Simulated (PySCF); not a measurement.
**Telling isomers of C4H12O3Si2 apart by NMR**

Computational details: GIAO PBE0/pcSseg-1 shieldings, GFN2-xTB structure, in PySCF 2.14.0 with density-fitted response routines (no relativistic terms, one conformer, equivalent nuclei averaged, isolated molecule).

Referencing at the same level of theory: TMS for 1H, 13C. Where no couplings were computed, multiplicities follow the n + 1 count of equivalent neighbours, and m marks all less simple cases (inequivalent or close neighbours, rings, F or P nearby). Shifts are as computed. Against solution values, carbons near 30 ppm lie about +3 ppm off and those near 130 ppm about +5 ppm. Of 1211 compounds with measured shifts, 218 miss one by over three times the rms of a fit or turn the order of signals round; such compounds aren't used in these exercises.

(1) Tabulate the signals of `CC(C)OC(=O)[SiH2]O[SiH3]`, `COC(=O)O[C@H]([SiH3])[SiH2]C` and their relative energies.

(2) What is the quickest way to tell CC(C)OC(=O)[SiH2]O[SiH3] from COC(=O)O[C@H]([SiH3])[SiH2]C?

Results:

(1) 
| SMILES | carbon types | δC | δH | E rel. (kcal/mol) |
| --- | --- | --- | --- | --- |
| CC(C)OC(=O)[SiH2]O[SiH3] | 1×C 1×CH 2×CH3 | 189.4, 67.8, 23.9 | 5.54 (sept, 1H), 5.23 (s, 3H), 4.99 (s, 2H), 1.30 (d, 6H) | 0.0 |
| COC(=O)O[C@H]([SiH3])[SiH2]C | 1×C 1×CH 2×CH3 | 163.7, 58.1, 56.4, -8.8 | 5.24 (m, 1H), 4.31 (m, 1H), 4.30 (m, 1H), 3.96 (d, 3H), 3.90 (s, 3H), 0.39 (m, 3H) | 45.1 |

Energies are electronic energies at PBE0/pcSseg-1 on these geometries, without zero-point or thermal terms, each for the one conformer computed, which needn't be the lowest.

(2) Count the carbon signals: 3 against 4. The first has a methyl carbon (CH3) at 23.9 ppm, the second a methyl carbon bonded to Si (CH3) at -8.8 ppm. Their most deshielded carbons lie at 189.4 and 163.7 ppm.

Of two timed runs behind this (PBE0/pcSseg-1 NMR shielding; inputs of 21 atoms), the shorter took 71 s of wall time and the longer 88 s, on one thread of Arm Neoverse N1 or Intel Xeon Platinum 8488C. The hosts were shared, so the times are rough.
